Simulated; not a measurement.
Stepwise reaction of `C[O][Zn][O]C` with hydrogen chloride, as a gas-phase model of exchange steps in deposition or etching. ΔE in kJ/mol; ΔG adds harmonic PBE0-D4 terms to CCSD(T)/CBS, at 1 bar.

Gas-phase electronic energies from the program, PBE0-D4/def2-TZVP geometries. CBS: MP2 limit from def2 TZ/QZ plus the TZ coupled-cluster correction, frozen cores. This one scheme is used for every species. Functionals use def2-TZVPP. B3LYP here is the variant with VWN-RPA as its local correlation; programs differ in this. Scalar relativity is left out up to krypton. Each species was taken in one conformer, which may not be the lowest.

| step | reaction | PBE-D4 | B3LYP-D4 | ωB97M-V | CCSD(T)/CBS | ΔG(500 K) |
| --- | --- | --- | --- | --- | --- | --- |
| 1 | `C[O][Zn][O]C` + HCl → `C[O][Zn][Cl]` + CH₃OH | -97.3 | -101.0 | -106.6 | -106.4 | -101.2 |

Question: Give the row of step 2, `C[O][Zn][Cl]` + HCl → `[Cl][Zn][Cl]` + CH₃OH. (Estimate.)

Answer: Computed: 
| step | reaction | PBE-D4 | B3LYP-D4 | ωB97M-V | CCSD(T)/CBS | ΔG(500 K) |
| --- | --- | --- | --- | --- | --- | --- |
| 2 | `C[O][Zn][Cl]` + HCl → `[Cl][Zn][Cl]` + CH₃OH | -96.1 | -99.5 | -105.1 | -104.0 | -90.1 |

Question: By hand: ΔE of the 2 steps together at CCSD(T)/CBS.

Answer: (-106.4) + (-104.0) = -210.4 kJ/mol, or -105.2 kJ/mol a step.

In ΔE the steps differ by no more than 2.4 kJ/mol. All are downhill at CCSD(T)/CBS. ΔG lies between -101.2 and -90.1 kJ/mol a step. PBE-D4 differs from CCSD(T)/CBS by 7.9 to 9.1 kJ/mol a step. Isolated molecules leave out the surface, adducts and barriers. Largest T1 diagnostic: 0.017.

Wall-clock times of runs on species here (2 to 11 atoms): PBE0-D4/def2-TZVPP single point (5 runs), 0.2 to 3.7 s each; B3LYP-D4/def2-TZVPP single point (5 runs), 0.25 to 6 s each; wB97M-V/def2-TZVPP single point (5 runs), 0.8 to 14 s each; PBE0-D4/def2-TZVP vibrational analysis (5 runs), 1.5 s to 3 min each. They ran on 2 to 4 threads of AMD EPYC 7R43 or Arm Neoverse V2 (where recorded). Some hosts were shared, so the times are rough. The program was a development build.
